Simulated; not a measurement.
Relaxation of a periodic cell of 28 atoms, Sn₉S₁₈Cl (surface 1T-SnS2 monolayer, adsorbate Cl), to a largest force component of 0.08 eV/Å in at most 25 steps.

Method: DFT LDA, scalar-relativistic, plane waves, PAW. Settings: accuracy low, PAW set soft_1, cutoff 420 eV, k mesh 1x1x1, fermi-dirac smearing 0.05 eV, spin collinear.

```xyz
28
Lattice="11.1000 0.0000 0.0000 -5.5500 9.6129 0.0000 0.0000 0.0000 14.9000" Properties=species:S:1:pos:R:3:forces:R:3
Sn 0.000 0.000 2.450 0.03 0.04 0.05
S 1.850 1.068 3.900 -0.15 -0.10 -0.23
S 0.000 2.136 1.000 -0.03 0.04 0.30
Sn -1.850 3.204 2.450 0.58 -0.24 -0.14
S 0.000 4.272 3.900 -0.05 -0.09 -0.33
S -1.850 5.340 1.000 -0.04 0.00 0.13
Sn -3.700 6.409 2.450 0.08 0.67 -0.18
S -1.850 7.477 3.900 -0.11 -0.02 -0.32
S -3.700 8.545 1.000 0.01 -0.05 0.30
Sn 3.700 0.000 2.450 -0.02 -0.20 0.02
S 5.550 1.068 3.900 -0.33 -1.71 -1.02
S 3.700 2.136 1.000 0.08 0.06 0.19
Sn 1.850 3.204 2.450 -0.26 0.02 0.01
S 3.700 4.272 3.900 -1.72 0.41 -0.89
S 1.850 5.340 1.000 -0.02 0.08 0.04
Sn 0.000 6.409 2.450 0.07 0.06 0.04
S 1.850 7.477 3.900 0.09 0.03 -0.32
S 0.000 8.545 1.000 0.04 -0.09 0.02
Sn 7.400 0.000 2.450 0.11 -0.28 -0.02
S 9.250 1.068 3.900 0.03 -0.07 -0.23
S 7.400 2.136 1.000 -0.09 0.09 0.25
Sn 5.550 3.204 2.450 -0.29 -0.29 -2.28
S 7.400 4.272 3.900 1.30 0.55 -0.38
S 5.550 5.340 1.000 0.02 -0.12 0.28
Sn 3.700 6.409 2.450 -0.17 0.37 -0.08
S 5.550 7.477 3.900 -0.03 0.01 -0.23
S 3.700 8.545 1.000 0.00 -0.01 0.31
Cl 5.615 3.274 4.910 0.89 0.84 4.73
```

Task: Where does it end, and by what steps?

Result: It converged. Limits of this set-up: coarse k mesh, slab without dipole correction, PAW files made for another functional, a typed lattice constant that wasn't relaxed here, low accuracy level. After 14 steps the energy has fallen by 2.498 eV; Cl28 moved furthest, 1.80 Å. Parted: Sn22–Cl28 (2.46 → 3.63 Å).

```
step  energy less start (eV)  largest force component (eV/Å)  accepted
   0                  0.0000                           4.729       yes
   1                 -1.1180                           2.630       yes
   2                 -1.6409                           1.500       yes
   3                 -1.9294                           1.090       yes
   4                 -2.1551                           0.521       yes
   5                 -2.2736                           0.273       yes
   6                 -2.3202                           0.095       yes
   7                 -2.3398                           0.143       yes
   8                 -2.3596                           0.137       yes
   9                 -2.3764                           0.219       yes
  10                 -2.4103                           0.309       yes
  11                 -2.4515                           0.323       yes
  12                 -2.4881                           0.112       yes
  13                 -2.4892                           0.175       yes
  14                 -2.4982                           0.049       yes
```

```xyz
28
Lattice="11.1000 0.0000 0.0000 -5.5500 9.6129 0.0000 0.0000 0.0000 14.9000" Properties=species:S:1:pos:R:3
Sn -0.026 -0.073 2.398
S 1.806 1.023 3.819
S -0.004 2.074 0.949
Sn -1.788 3.097 2.362
S 0.029 4.218 3.834
S -1.882 5.353 1.019
Sn -3.712 6.400 2.436
S -1.875 7.430 3.884
S -3.715 8.488 0.994
Sn 3.678 -0.059 2.451
S 5.521 1.009 3.878
S 3.677 2.066 0.995
Sn 1.841 3.162 2.408
S 3.663 4.210 3.857
S 1.832 5.302 0.991
Sn -0.022 6.354 2.437
S 1.823 7.423 3.854
S -0.031 8.491 1.025
Sn 7.375 -0.062 2.428
S 9.251 0.963 3.826
S 7.314 2.054 1.014
Sn 5.488 3.111 2.432
S 7.405 4.192 3.917
S 5.550 5.266 1.053
Sn 3.672 6.355 2.429
S 5.527 7.436 3.852
S 3.663 8.472 0.984
Cl 6.158 4.872 5.535
```

Whether the end is a true minimum wasn't checked by a vibrational analysis.

Time of the run: 3.9 min on 4 threads of Arm Neoverse V2, with other jobs on the host, peak memory 1.6 GiB.
